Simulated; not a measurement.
The numbers below are computed, except where a source is named.
Species: Mt32+. Configuration: [Xe] 4f14 5d7 6s2 (not the ground configuration).

Level of theory: scalar-relativistic Kohn-Sham, r2SCAN, spin-polarised, spherical densities, finite nucleus; open shells are filled with parallel spins first (spin-orbit coupling, left out, can overturn this in heavy ions); meta-GGA in the generalised Kohn-Sham scheme; Fermi nuclear charge, rms radius 6.02 fm (estimated from 0.836 A^(1/3) + 0.57 fm) (a radial shooting solver on a logarithmic mesh with Libxc functionals).

Energy parts (hartree):
| part | energy |
|---|---|
| total | -43143.8821 |
| kinetic | 55950.2013 |
| electron-nucleus | -111113.8264 |
| Hartree | 12624.7003 |
| exchange-correlation | -604.9573 |

Orbitals (lengths in bohr, moments of r in powers of bohr):
1s down: occ. 1; eigenvalue (hartree) -6601.211; <r^2> 0.0001548
1s up: occ. 1; eigenvalue (hartree) -6601.211; <r^2> 0.0001548
2s up: occ. 1; eigenvalue (hartree) -1356.261; <r^2> 0.002258
2s down: occ. 1; eigenvalue (hartree) -1356.194; <r^2> 0.002258
2p up: occ. 3; eigenvalue (hartree) -1047.083; <r^2> 0.002286
2p down: occ. 3; eigenvalue (hartree) -1047.020; <r^2> 0.002286
3s up: occ. 1; eigenvalue (hartree) -387.5519; <r^2> 0.01461
3s down: occ. 1; eigenvalue (hartree) -387.5351; <r^2> 0.01461
3p up: occ. 3; eigenvalue (hartree) -304.4587; <r^2> 0.01717
3p down: occ. 3; eigenvalue (hartree) -304.4392; <r^2> 0.01717
3d up: occ. 5; eigenvalue (hartree) -250.9779; <r^2> 0.01461
3d down: occ. 5; eigenvalue (hartree) -250.9320; <r^2> 0.01461
4s up: occ. 1; eigenvalue (hartree) -133.9667; <r^2> 0.06493
4s down: occ. 1; eigenvalue (hartree) -133.9123; <r^2> 0.06496
4p up: occ. 3; eigenvalue (hartree) -106.7998; <r^2> 0.08046
4p down: occ. 3; eigenvalue (hartree) -106.7626; <r^2> 0.08046
4d up: occ. 5; eigenvalue (hartree) -86.24579; <r^2> 0.08622
4d down: occ. 5; eigenvalue (hartree) -86.19522; <r^2> 0.08618
4f up: occ. 7; eigenvalue (hartree) -66.93981; <r^2> 0.07752
4f down: occ. 7; eigenvalue (hartree) -66.88318; <r^2> 0.07743
5s up: occ. 1; eigenvalue (hartree) -57.76879; <r^2> 0.2397
5s down: occ. 1; eigenvalue (hartree) -57.54464; <r^2> 0.2389
5p up: occ. 3; eigenvalue (hartree) -48.17079; <r^2> 0.3012
5p down: occ. 3; eigenvalue (hartree) -47.90488; <r^2> 0.3010
5d up: occ. 5; eigenvalue (hartree) -40.05042; <r^2> 0.3540
5d down: occ. 2; eigenvalue (hartree) -39.78879; <r^2> 0.3547
6s up: occ. 1; eigenvalue (hartree) -31.36591; <r^2> 0.7008
6s down: occ. 1; eigenvalue (hartree) -31.26425; <r^2> 0.7057

The highest occupied level is 6s down at -850.74 eV. The spin density at the nucleus is -29.3 e/bohr^3 (1s -6.5, 2s -145.4, 3s 78.9, 4s 189.2, 5s -419.5, 6s 274.0). The density falls to 0.001 e/bohr^3 at r = 1.57 bohr. Summed over all electrons, <r^2> = 9.027 bohr^2, which gives a Langevin (diamagnetic) susceptibility term of -7.15 x 10^-6 cm^3/mol. Spin moment in Bohr magnetons: 3. The electron density at the nucleus is 3.076e+07 e/bohr^3 (large components only).

The calculation behind this took 0.37 s on one thread (processor not recorded).
